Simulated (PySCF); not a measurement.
Electronic structure of Hs⁸⁷⁺ (hassium, charge +87) at the UHF level

Configuration: [Ar] 3d3, high-spin 4F determinant. Computed with PySCF 2.14 in an uncontracted even-tempered set (16 s from 34 bohr⁻², ratio 2.5; 13 p from 44 bohr⁻², ratio 2.5; 7 d from 44 bohr⁻², ratio 2.5; 4 f from 160 bohr⁻², ratio 2.7; 3 g from 240 bohr⁻², ratio 2.7), with scalar relativity by spin-free X2C-1e.

| Quantity | Value |
| --- | --- |
| Total energy | -32846.153890 hartree |
| One-electron energy | -35602.1218 hartree |
| Hartree (Coulomb) energy | 3108.3580 hartree |
| Exchange energy | -352.3901 hartree |
| ⟨S²⟩ | 3.7501 |
| ⟨L²⟩ | 12.000 |
| Sum of ⟨r⟩ | 1.582 bohr |
| Sum of ⟨r²⟩ | 0.1771 bohr² |

```json
{"shell": "1s α", "electrons": "1", "mean orbital energy (hartree)": "-6700.80551", "rms radius, mean of both spins (bohr)": "0.0116"}
{"shell": "1s β", "electrons": "1", "mean orbital energy (hartree)": "-6700.77997", "rms radius, mean of both spins (bohr)": "0.0116"}
{"shell": "2s α", "electrons": "1", "mean orbital energy (hartree)": "-1575.34867", "rms radius, mean of both spins (bohr)": "0.0472"}
{"shell": "2s β", "electrons": "1", "mean orbital energy (hartree)": "-1573.98273", "rms radius, mean of both spins (bohr)": "0.0472"}
{"shell": "2p α", "electrons": "3", "mean orbital energy (hartree)": "-1295.12920", "rms radius, mean of both spins (bohr)": "0.0468"}
{"shell": "2p β", "electrons": "3", "mean orbital energy (hartree)": "-1293.49090", "rms radius, mean of both spins (bohr)": "0.0468"}
{"shell": "3s α", "electrons": "1", "mean orbital energy (hartree)": "-604.31251", "rms radius, mean of both spins (bohr)": "0.118"}
{"shell": "3s β", "electrons": "1", "mean orbital energy (hartree)": "-602.19440", "rms radius, mean of both spins (bohr)": "0.118"}
{"shell": "3p α", "electrons": "3", "mean orbital energy (hartree)": "-525.11817", "rms radius, mean of both spins (bohr)": "0.124"}
{"shell": "3p β", "electrons": "3", "mean orbital energy (hartree)": "-522.75121", "rms radius, mean of both spins (bohr)": "0.124"}
{"shell": "3d α", "electrons": "3", "mean orbital energy (hartree)": "-474.43125", "rms radius, mean of both spins (bohr)": "0.113"}
```

Spin-orbit coupling is strong in this species (close to jj coupling), so the high-spin LS determinant is a model state, not a physical level.

Densities and radii are taken from the X2C orbitals without a picture-change correction, which distorts them close to the nucleus.

Spin-orbit constants ζ (cm⁻¹) from the X2C one-electron operator on these orbitals: bare nucleus, nucleus screened by l(l+1)(2l+1)/3 electrons, and screened by the Breit-Pauli mean field of the electrons.

```json
{"shell": "2p", "bare": "39180000", "screened nucleus": "38460000", "mean field": "38320000"}
{"shell": "3p", "bare": "10570000", "screened nucleus": "10380000", "mean field": "10350000"}
{"shell": "3d", "bare": "1532000", "screened nucleus": "1390000", "mean field": "1379000"}
```

To first order the Landé constant is A = 459800 cm⁻¹, so the lowest level has J = 3/2 and lies 342 eV below the centre of the term. This holds in LS coupling only, and this species is close to jj coupling.
